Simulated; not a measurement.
Species: the fermium ion Fm40+. Configuration: [Kr] 4d10 4f14.

Method: Dirac Kohn-Sham, relativistic LDA (MacDonald-Vosko exchange, VWN5 correlation), spin-unpolarised, spherical densities, finite nucleus; Fermi nuclear charge, rms radius 5.89 fm (estimated from 0.836 A^(1/3) + 0.57 fm); computed with a radial shooting solver on a logarithmic mesh with Libxc functionals.

Energy parts (hartree):
total: -33932.7944
kinetic: 43594.4313
electron-nucleus: -86288.1154
Hartree: 9154.6338
exchange-correlation: -393.7441

Orbitals (lengths in bohr, moments of r in powers of bohr; <r^-3> diverges for s and p1/2):
orbital	occ.	eigenvalue (hartree)	<r>	<r^-3>	<r^4>
1s1/2	2	-5233.379	0.01208	-	1.267e-07
2s1/2	2	-1052.485	0.04972	-	0.00001637
2p1/2	2	-1021.441	0.03972	-	9.068e-06
2p3/2	4	-810.0390	0.05102	47560	0.00001985
3s1/2	2	-309.9325	0.1297	-	0.0005752
3p1/2	2	-295.4501	0.1210	-	0.0004772
3p3/2	4	-245.3585	0.1411	12320	0.0008400
3d3/2	4	-222.6514	0.1209	2223	0.0005159
3d5/2	6	-212.9190	0.1267	1624	0.0006030
4s1/2	2	-117.7178	0.2768	-	0.01067
4p1/2	2	-110.9311	0.2730	-	0.01049
4p3/2	4	-96.85939	0.3092	3545	0.01687
4d3/2	4	-86.14166	0.3006	618.0	0.01618
4d5/2	6	-83.56485	0.3106	439.9	0.01825
4f5/2	6	-69.47419	0.2886	117.2	0.01511
4f7/2	8	-68.72691	0.2932	108.7	0.01594

The highest occupied level is 4f7/2 at -1870.2 eV. For comparison, the ionisation energy in NIST's Atomic Spectra Database is 1770 eV (theoretical). In exact Kohn-Sham theory the highest level is minus the ionisation energy, but local and semilocal functionals leave it too shallow, through self-interaction and a potential that decays too fast; potentials with the right tail come closer. The density falls to 0.001 e/bohr^3 at r = 0.97 bohr. Summed over all electrons, <r^2> = 3.589 bohr^2, which gives a Langevin (diamagnetic) susceptibility term of -2.84 x 10^-6 cm^3/mol.

Timing: the run behind this took 0.1 s on one thread (processor not recorded).
